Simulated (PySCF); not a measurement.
**Orbital picture of AtCl⁺**

PBE0 at R = 2.369 Å; basis At cc-pVDZ-PP with ECP60, Cl cc-pV(D+d)Z; scalar-relativistic core potentials; PySCF 2.14. State: ²Π (doublet), unpaired electrons π ↑. Only the outer orbitals are listed, counted within each symmetry, core potentials removing the inner ones.

```csv
spin,orbital,occ.,ε (eV),on At (%),main shells (%)
α,7σ,1,-31.47,49,"48 Cl s, 47 At s"
α,8σ,1,-28.39,52,"50 At s, 48 Cl s"
α,9σ,1,-18.59,40,"56 Cl p, 38 At p"
α,4π,1,-17.37,40,"60 Cl p, 39 At p"
α,4π,1,-16.77,30,"70 Cl p, 29 At p"
α,5π,1,-15.25,61,"61 At p, 39 Cl p"
α,5π,1,-14.44,71,"71 At p, 29 Cl p"
α,10σ,0,-10.30,64,"60 At p, 36 Cl p"
α,11σ,0,0.72,96,"64 At s, 26 At d"
α,6π,0,1.70,84,"84 At d, 12 Cl d"
β,7σ,1,-31.03,43,"54 Cl s, 40 At s"
β,8σ,1,-27.72,58,"57 At s, 42 Cl s"
β,9σ,1,-18.39,38,"57 Cl p, 35 At p"
β,4π,1,-16.62,27,"73 Cl p, 26 At p"
β,4π,1,-16.26,24,"75 Cl p, 23 At p"
β,5π,1,-14.17,74,"74 At p, 26 Cl p"
β,5π,0,-12.28,77,"76 At p, 23 Cl p"
β,10σ,0,-10.03,66,"62 At p, 34 Cl p"
β,11σ,0,1.19,95,"61 At s, 24 At d, 10 At p"
```

Which are the highest filled and the lowest empty level, where do they sit, and how wide is the gap?

Highest filled β 5π at -14.17 eV (in %: 74 At p, 26 Cl p); lowest empty β 5π at -12.28 eV (in %: 76 At p, 23 Cl p); the gap at PBE0 is 1.89 eV. Both belong to one degenerate shell, split only by its one-sided filling, so this is no excitation gap.

* bond order (Mayer): 1.38
* ⟨S²⟩: 0.752
* charge on At (Mulliken, basis-dependent): 0.92
* charge on At (Löwdin, basis-dependent): 0.92
* dipole moment (positive dipole points towards Cl; it is taken about the centre of mass and depends on that origin): -0.47 D
* polarisability along the bond: 61.7 bohr³
* polarisability across the bond: 21.1 bohr³

These are scalar-relativistic numbers at best; spin–orbit coupling would shift them, the dissociation energy most. The state is the lowest determinant that a PBE0 search found; another state may lie lower at other levels.
